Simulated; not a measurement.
Ligand exchange: Ge(CH3)(OH)3 + CH8O2Si2 → Ge(OH)4 + C2H10OSi2

Species: Ge(CH3)(OH)3, singlet; CH8O2Si2 `C[SiH](O)O[SiH3]`, singlet; Ge(OH)4, singlet; C2H10OSi2 `C[SiH](C)O[SiH3]`, singlet. The partners trade CH3 for OH: Ge–CH3 and Si–OH bonds give way to Ge–OH and Si–CH3.

Shapes, held fixed at every level: PBE0-D4/def2-TZVP. Flexible molecules stand in one conformer, not always the lowest. Programs: an electronic-structure code. Electronic energies: no zero-point or thermal term.

```csv
level,kind,ΔE (kJ/mol),less CCSD(T)/def2-TZVPP
HF/def2-TZVPP,Hartree–Fock,+62.7,-0.4
PBE-D4/def2-TZVPP,GGA,+62.4,-0.7
r2SCAN-D4/def2-TZVPP,meta-GGA,+63.1,0.0
B3LYP-D4/def2-TZVPP,global hybrid,+66.4,+3.3
wB97M-V/def2-TZVPP,range-separated hybrid,+65.7,+2.6
wB97X-V/def2-TZVPP,range-separated hybrid,+62.9,-0.2
MP2/def2-TZVPP,perturbation theory,+65.0,+1.9
CCSD(T)/def2-TZVPP,coupled cluster or CI,+63.1,0.0
```

The highest level, CCSD(T)/def2-TZVPP, gives ΔE = +63.1 kJ/mol; the levels span +62.4 to +66.4. The column of differences is taken from that level and isn't an error. No measured value is set beside it here. Relativity is left out for Ge. Outer-core shells of Ge are correlated in most correlated rows, in sets that cover them unevenly.

Run times: 26 timed runs behind this (inputs of 9 to 15 atoms) needed 1.7 s to 4.3 min of wall time each (median 6.5 s), on 2 to 4 threads of various AMD EPYC and Arm Neoverse processors, plus one NVIDIA H100 GPU for 12 of the runs. The hosts and some GPUs were shared, and the program was a development build.
